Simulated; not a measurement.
Reaction (formal exchange of groups at the Si–S bond): `B[SiH](C)S` + ethane → `B[SiH](C)CC` + H₂S

Program: an electronic-structure code. Geometries: PBE0-D4/def2-TZVP. ΔE: electronic, gas phase. CBS: MP2 limit from def2 TZ/QZ plus the TZ coupled-cluster correction, frozen cores. This one scheme is used for every species. Functionals use def2-TZVPP. B3LYP here is the variant with VWN-RPA as its local correlation; programs differ in this. One conformer a species, not always the lowest.

`B[SiH](C)S`:

Cartesian coordinates in Å:
```
B 1.196 -1.443 0.709
Si 0.128 -0.189 -0.440
C -1.270 0.671 0.462
S 1.498 1.232 -1.290
H 2.385 -1.535 0.634
H 0.634 -2.165 1.482
H -0.462 -1.033 -1.527
H -0.887 1.290 1.276
H -1.832 1.315 -0.218
H -1.959 -0.068 0.880
H 0.569 1.925 -1.969
```

`CC`:

Z-matrix (Å, degrees):
```
C
C 1 1.519
H 1 1.093 2 111.4
H 1 1.093 2 111.4 3 120.0
H 1 1.093 2 111.4 3 -120.0
H 2 1.093 1 111.4 3 180.0
H 2 1.093 1 111.4 3 -60.0
H 2 1.093 1 111.4 3 60.0
```

`B[SiH](C)CC`:

```xyz
16

B    -1.664    0.935    1.002
Si   -0.194   -0.360    0.555
C    -0.789   -2.137    0.419
C     0.819    0.123   -0.960
C     1.461    1.502   -0.857
H    -1.644    2.083    0.659
H    -2.591    0.603    1.686
H     0.703   -0.247    1.758
H    -1.461   -2.261   -0.434
H    -1.332   -2.435    1.319
H     0.051   -2.823    0.286
H     1.586   -0.645   -1.113
H     0.167    0.072   -1.840
H     0.710    2.283   -0.718
H     2.032    1.751   -1.755
H     2.146    1.557   -0.007
```

H₂S:

Z-matrix (Å, degrees):
```
S
H 1 1.341
H 1 1.341 2 92.3
```

```json
{"level": "B3LYP", "ΔE (eV)": "0.81"}
{"level": "HF/def2-TZVPP", "ΔE (eV)": "0.85"}
{"level": "HF/def2-QZVPP", "ΔE (eV)": "0.85"}
{"level": "HF/CBS(def2)", "ΔE (eV)": "0.85"}
```

**Question.** What does CCSD(T)/CBS give? (Estimate.)

**Answer.** The calculation gave: +0.76 eV. The listed levels differ from it by 0.05, 0.09, 0.09, 0.09 eV.

Largest T1 diagnostic among the species: 0.011.

In def2-TZVPP, CCSD(T) changes the Hartree–Fock value by −0.12 eV (the triples alone add −0.00 eV) and MP2 changes it by −0.08 eV. The D4 term adds −0.03 eV with B3LYP and −0.02 eV with PBE0; it sums over pairs of atoms, weighted by their polarisabilities, and B3LYP, whose exchange is more repulsive, gets the larger term.

CCSD(T)/CBS has its own doubt, a few kJ/mol and more with outer-core shells, so smaller differences from it don't rank the levels.

Wall times of runs on species here (3 to 16 atoms): PBE0-D4/def2-TZVPP single point (4 runs), 0.25 to 8.5 s each on 2 to 4 threads; PBE0-D4/def2-TZVP vibrational analysis (3 runs), 2.9 s to 5.8 min each on 2 threads; MP2/def2-QZVPP single point (2 runs), 25 to 56 s each on 2 to 4 threads; PBE0-D4/def2-TZVP relaxation (4 runs), 0.6 s to 1.8 min each on 2 to 4 threads; CCSD(T)/def2-QZVPP single point (2 runs), 8 s to 4.8 min each on 2 threads; CCSD(T)/def2-TZVPP single point (4 runs), 0.3 s to 13 min each on 2 to 4 threads. They ran on AMD EPYC 9R14 or Arm Neoverse N1 (where recorded). Some hosts were shared, so the times are rough. The program was a development build.
